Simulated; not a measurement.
Reactions of C3H7NOS (`NC(S)CC=O`).

Computed with an electronic-structure code on PBE0-D4/def2-TZVP structures; ΔE is electronic, products minus reactants. CCSD(T)/CBS adds triple-zeta CCSD(T) − MP2 to the extrapolated MP2 energy (def2 sets, frozen cores). This one scheme is used for every species. DFT in def2-TZVPP. B3LYP here is the variant with VWN-RPA as its local correlation; programs differ in this. Triplets are unrestricted, without spin–orbit coupling. Each species was taken in one conformer, which may not be the lowest.

```
                                                 reaction  CCSD/CBS(def2) (kJ/mol)  ωB97X-V (kJ/mol)  B3LYP-D4 (kJ/mol)  ωB97M-V (kJ/mol)  CCSD(T)/CBS(def2) (kJ/mol)
             `NC(S)CC=O` → `[CH2]` (triplet) + `NC(S)C=O`                      426               446                427               437                         437
            `NC(S)CC=O` + `BO` → `BOC(N)S` + acetaldehyde                       18                11                  8                13                          19
          `NC(S)CC=O` + `C=O` → `NC(S)C=O` + acetaldehyde                      -34               -38                -39               -38                         -33
                              `NC(S)CC=O` → `CS/C=C(/N)O`                      -23               -28                -37               -33                         -26
                      `NC(S)CC=O` + H₂ → `CC(N)S` + `C=O`                      -33               -26                -27               -26                         -27
                  `NC(S)CC=O` + H₂ → acetaldehyde + `NCS`                      -56               -52                -54               -52                         -48
                    `NC(S)CC=O` + H₂S → `NC(S)CS` + `C=O`                       42                45                 43                44                          41
`NC(S)CC=O` + `OC(F)[SiH3]` → `O=COC(F)[SiH3]` + `CC(N)S`                      -35               -42                -42               -40                         -36
                                 `NC(S)CC=O` → `CN1CSC1O`                       44                35                 47                39                          42
                `NC(S)CC=O` + `OCF` → `O=COCF` + `CC(N)S`                      -34               -41                -40               -39                         -34
```

Largest T1 diagnostic: 0.015, for `C=O`.

Wall-clock times of runs on species here (2 to 13 atoms): PBE0-D4/def2-TZVPP single point (18 runs), 0.05 to 4.5 s each on 2 to 4 threads, plus one NVIDIA H100 GPU for 3 of the runs; B97M-V/def2-TZVPP single point (11 runs), 0.15 to 13 s each on 2 to 4 threads; CCSD(T)/def2-TZVPP single point (18 runs), 0.1 s to 7.8 min each on 2 to 4 threads, plus one NVIDIA H100 GPU for 4 of the runs; PBE0-D4/def2-TZVP vibrational analysis (11 runs), 0.15 s to 3.7 min each on 2 to 4 threads. They ran on various AMD EPYC and Arm Neoverse processors (where recorded). Some hosts and some GPUs were shared with other jobs. The program was a development build.
